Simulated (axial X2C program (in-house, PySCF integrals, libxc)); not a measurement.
## Spin–orbit effects down a group: molecules with At (ions), CCSD(T)

Computed with an in-house all-electron X2C program for linear molecules (integrals from PySCF), spin-free (one-electron X2C) or two-component (2c: spin–orbit coupling with atomic mean-field Coulomb and Gaunt terms, which also bring small scalar terms), in Dyall basis sets with cores contracted in-house; open shells are unrestricted.

Basis sets: At dyall-acv3z, H dyall-av3z, Li dyall-av3z, Na dyall-av3z. Frozen shells (counts by l): HAt⁻ At 5s4p3d1f, H none, 9 electrons correlated; LiAt⁻ At 5s4p3d1f, Li 1s, 9 electrons correlated; NaAt⁻ At 5s4p3d1f, Na 2s1p, 9 electrons correlated. Coupled cluster in natural virtuals with an MP2 remainder. Where the outer core of a metal is frozen, bonds come out longer and ionisation energies lower.

```csv
molecule,spin-free state,Re (Å),ωe (cm⁻¹),De (eV),2c state,Re 2c (Å),ωe 2c (cm⁻¹),De 2c (eV)
HAt⁻,"M_S = 1/2, Λ = 0",2.320,595.3,0.28,Ω = 1/2,2.311,622.9,0.34
LiAt⁻,"M_S = 1/2, Λ = 0",2.683,325.5,1.18,Ω = 1/2,2.702,314.5,1.15
NaAt⁻,"M_S = 1/2, Λ = 0",3.047,157.3,0.89,Ω = 1/2,3.068,152.5,0.87
```

Fragments in 2c: At- + H, At- + Li, At- + Na. Each entry is the lowest single determinant of a limited PBE0 search at one distance. De goes to single-determinant-based atoms at the same level (for ions the charge split of lowest energy) and is withheld (n/a) where an atom does not fit its ground term or J level. Main or longest-lived isotopes.

Time and hardware: 6 timed runs behind this (inputs of 2 atoms) took 20 to 51 s of wall time each (median 34 s), on one thread of Arm Neoverse V1. The hosts were shared with other jobs.
